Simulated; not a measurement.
Reactions of CH₆N₂OSi (`NC(=O)N[SiH3]`).

Program: an electronic-structure code. Geometries: PBE0-D4/def2-TZVP. ΔE: electronic, gas phase. CCSD(T)/CBS adds triple-zeta CCSD(T) − MP2 to the extrapolated MP2 energy (def2 sets, frozen cores). This one scheme is used for every species. For Ge, Sc outer-core shells are correlated without core-valence functions, which leaves a few kJ/mol of doubt a bond. Scalar relativity is left out up to krypton. One conformer a species, not always the lowest.

```tsv
reaction	CCSD(T)/CBS(def2) (kJ/mol)
`NC(=O)N[SiH3]` + `[OH][Sc]([Cl])[Cl]` → `[SiH3][O][Sc]([Cl])[Cl]` + `NC(N)=O`	-56
`NC(=O)N[SiH3]` + `O[SiH2][SiH3]` → `[SiH3]O[SiH2][SiH3]` + `NC(N)=O`	?
`NC(=O)N[SiH3]` + `C=C=O` → `O=C=C[SiH3]` + `NC(N)=O`	?
`NC(=O)N[SiH3]` + `[Cl][GeH3]` → `N[C](=O)[GeH2][Cl]` + `N[SiH3]`	24
`NC(=O)N[SiH3]` + NH₃ → `NC(N)=O` + `N[SiH3]`	13
`NC(=O)N[SiH3]` + `N[CH2][ZnH]` → `N[CH]([SiH3])[ZnH]` + `NC(N)=O`	60
`NC(=O)N[SiH3]` + `CC#CC` → `CC#CC[SiH3]` + `NC(N)=O`	58
```

(1) Fill in the missing values. (Estimate.)

Largest T1 diagnostic: 0.016, for `C=C=O`.

Results:

(1) The program gave: `NC(=O)N[SiH3]` + `O[SiH2][SiH3]` → `[SiH3]O[SiH2][SiH3]` + `NC(N)=O`: -51.5 kJ/mol; `NC(=O)N[SiH3]` + `C=C=O` → `O=C=C[SiH3]` + `NC(N)=O`: +22.9 kJ/mol.

Wall times of runs on species here (4 to 13 atoms): PBE0-D4/def2-TZVP relaxation (16 runs), 2.4 s to 3.1 min each; PBE0-D4/def2-TZVP vibrational analysis (13 runs), 7.5 s to 3.1 min each. They ran on 2 to 4 threads of various AMD EPYC and Arm Neoverse processors (where recorded). Some hosts were shared, so the times are rough. The program was a development build.
